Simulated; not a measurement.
Values are calculated unless marked as measured or tabulated.
Tb2+, configuration [Xe] 4f9 (the NIST ground configuration). Level of theory: Dirac Kohn-Sham, OLYP, spin-unpolarised, spherical densities, point nucleus; open shells fill j = l - 1/2 first (a radial shooting solver on a logarithmic mesh with Libxc functionals).

Radial electron density D(r) = 4 pi r^2 rho(r):

```
   r/bohr * D(r) (the largest magnitude, 115, reaches the edge; | marks zero)
 0.001214 |  *
 0.001645 |    *
 0.002229 |      *
 0.003021 |           *
 0.004095 |                *
 0.005549 |                       *
 0.007521 |                               *
  0.01019 |                                      *
  0.01381 |                                          *
  0.01872 |                                         *
  0.02537 |                                     *
  0.03439 |                                      *
   0.0466 |                                              *
  0.06316 |                                                      *
   0.0856 |                                                 *
   0.1151 |                                         *
    0.156 |                                             *
   0.2114 |                                             *
   0.2865 |                           *
   0.3883 |                    *
   0.5262 |                        *
   0.7131 |                *
   0.9665 |       *
     1.31 |    *
    1.775 |  *
    2.406 |*
    3.261 *
    4.419 *
    5.989 *
```

D(r) has 4 maxima, at r = 0.0150, 0.0663, 0.185, 0.506 bohr, and minima at 0.0288, 0.121, 0.361 bohr, inside which lie 2.01, 11.14, 29.39 electrons.

Timing: the run behind this needed 0.2 s on one thread (processor not recorded).
